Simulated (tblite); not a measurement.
Parent: `[CH2:1]=[C:2]([SiH3:3])[CH:4]=[O:5]` with C1–C2–C4–O5 180°, C3H6OSi.

Computed geometry: GFN2-xTB, gas phase. One conformer each, not checked by frequencies here.

```
coordinate of the parent    value
                   C1=C2  1.332 Å
                  C2–Si3  1.897 Å
                   C2–C4  1.459 Å
                   C4=O5  1.207 Å
               C1–C2–Si3   127.0°
                C1–C2–C4   120.5°
               Si3–C2–C4   112.5°
                C2–C4–O5   122.6°
```

Problem. How does the shared frame change in `[CH2:1]=[C:2]([CH:3]=[O:4])[SiH2:5][CH2:6][F:7]` with C1–C2–C3–O4 180°, C1–C2–Si5–C6 -120°, C2–Si5–C6–F7 166°, C4H7FOSi? Atoms pair as C1 = C1, C2 = C2, Si3 = Si5, C4 = C3, O5 = O4 (parent first).

Solution. 
```
   parent   relative  value in the relative  change
    C1=C2      C1=C2                1.332 Å   0.000
   C2–Si3     C2–Si5                1.900 Å  +0.003
    C2–C4      C2–C3                1.461 Å  +0.002
    C4=O5      C3=O4                1.207 Å   0.000
C1–C2–Si3  C1–C2–Si5                 126.5°    -0.5
 C1–C2–C4   C1–C2–C3                 120.5°     0.0
Si3–C2–C4  Si5–C2–C3                 113.0°    +0.5
 C2–C4–O5   C2–C3–O4                 122.4°    -0.2
```

No shared bond changes by more than 0.004 Å. Bonds of the relative outside the shared frame: Si5–C6 1.919, C6–F7 1.382 Å. Point group Cs → C1.

Problem. How does the shared frame change in `[CH2:1]=[C:2]([CH:3]=[O:4])[SiH2:5][F:6]` with C1–C2–C3–O4 180°, C1–C2–Si5–F6 0°, C3H5FOSi? Atoms pair as C1 = C1, C2 = C2, Si3 = Si5, C4 = C3, O5 = O4 (parent first).

Solution. 
```csv
parent,relative,value in the relative,change
C1=C2,C1=C2,1.333 Å,+0.001
C2–Si3,C2–Si5,1.893 Å,-0.004
C2–C4,C2–C3,1.460 Å,+0.001
C4=O5,C3=O4,1.207 Å,0.000
C1–C2–Si3,C1–C2–Si5,126.1°,-0.9
C1–C2–C4,C1–C2–C3,121.1°,+0.6
Si3–C2–C4,Si5–C2–C3,112.8°,+0.3
C2–C4–O5,C2–C3–O4,122.4°,-0.2
```

Of the parent's bonds, C2–Si3 changes most (-0.004 Å). Bonds of the relative outside the shared frame: Si5–F6 1.617 Å. Point group Cs → Cs.

Problem. How does the shared frame change in `[CH2:1]=[C:2]([CH:3]=[O:4])[SiH2:5][C:6](=[O:7])[OH:8]` with C1–C2–C3–O4 176°, C1–C2–Si5–C6 128°, C2–Si5–C6–O7 -42°, Si5–C6–O8–H -176°, C4H6O3Si? Atoms pair as C1 = C1, C2 = C2, Si3 = Si5, C4 = C3, O5 = O4 (parent first).

Solution. 
| parent | relative | value in the relative | change |
| --- | --- | --- | --- |
| C1=C2 | C1=C2 | 1.332 Å | 0.000 |
| C2–Si3 | C2–Si5 | 1.898 Å | +0.001 |
| C2–C4 | C2–C3 | 1.462 Å | +0.003 |
| C4=O5 | C3=O4 | 1.207 Å | 0.000 |
| C1–C2–Si3 | C1–C2–Si5 | 128.0° | +1.0 |
| C1–C2–C4 | C1–C2–C3 | 121.1° | +0.6 |
| Si3–C2–C4 | Si5–C2–C3 | 110.9° | -1.6 |
| C2–C4–O5 | C2–C3–O4 | 121.8° | -0.8 |

No shared bond changes by more than 0.004 Å. Bonds of the relative outside the shared frame: Si5–C6 1.919, C6=O7 1.206, C6–O8 1.334 Å. Point group Cs → C1.

Problem. How does the shared frame change in `[CH2:1]=[C:2]([CH:3]=[O:4])[SiH2:5][S:6][SiH3:7]` with C1–C2–C3–O4 180°, C1–C2–Si5–S6 0°, C2–Si5–S6–Si7 180°, C3H8OSSi2? Atoms pair as C1 = C1, C2 = C2, Si3 = Si5, C4 = C3, O5 = O4 (parent first).

Solution. 
```json
{"parent": "C1=C2", "relative": "C1=C2", "value in the relative": "1.332 Å", "change": "0.000"}
{"parent": "C2–Si3", "relative": "C2–Si5", "value in the relative": "1.887 Å", "change": "-0.010"}
{"parent": "C2–C4", "relative": "C2–C3", "value in the relative": "1.456 Å", "change": "-0.003"}
{"parent": "C4=O5", "relative": "C3=O4", "value in the relative": "1.208 Å", "change": "+0.001"}
{"parent": "C1–C2–Si3", "relative": "C1–C2–Si5", "value in the relative": "127.8°", "change": "+0.8"}
{"parent": "C1–C2–C4", "relative": "C1–C2–C3", "value in the relative": "122.0°", "change": "+1.5"}
{"parent": "Si3–C2–C4", "relative": "Si5–C2–C3", "value in the relative": "110.2°", "change": "-2.3"}
{"parent": "C2–C4–O5", "relative": "C2–C3–O4", "value in the relative": "121.9°", "change": "-0.7"}
```

Of the parent's bonds, C2–Si3 changes most (-0.010 Å). Bonds of the relative outside the shared frame: Si5–S6 2.154, S6–Si7 2.142 Å. Point group Cs → Cs.

Problem. How does the shared frame change in `[CH2:1]=[C:2]([CH:3]=[O:4])[SiH2:5][c:6]1[cH:7][cH:8][cH:9][o:10]1` with C1–C2–C3–O4 180°, C1–C2–Si5–C6 0°, C2–Si5–C6–C7 126°, C7H8O2Si? Atoms pair as C1 = C1, C2 = C2, Si3 = Si5, C4 = C3, O5 = O4 (parent first).

Solution. 
| parent | relative | value in the relative | change |
| --- | --- | --- | --- |
| C1=C2 | C1=C2 | 1.332 Å | 0.000 |
| C2–Si3 | C2–Si5 | 1.899 Å | +0.002 |
| C2–C4 | C2–C3 | 1.460 Å | +0.001 |
| C4=O5 | C3=O4 | 1.206 Å | -0.001 |
| C1–C2–Si3 | C1–C2–Si5 | 127.5° | +0.5 |
| C1–C2–C4 | C1–C2–C3 | 120.6° | +0.1 |
| Si3–C2–C4 | Si5–C2–C3 | 111.9° | -0.6 |
| C2–C4–O5 | C2–C3–O4 | 122.7° | +0.1 |

No shared bond changes by more than 0.004 Å. Bonds of the relative outside the shared frame: Si5–C6 1.875, C6–C7 1.369, C7–C8 1.412, C8–C9 1.362, C9–O10 1.339, C6–O10 1.357 Å. Point group Cs → C1.

Cost: 6 timed runs behind this (GFN2-xTB geometry optimisation; inputs of 11 to 18 atoms) took 0.16 to 1.4 s of wall time each (median 1.2 s), on one thread of various Arm Neoverse and Intel Xeon processors. The hosts were shared, so the times are rough.
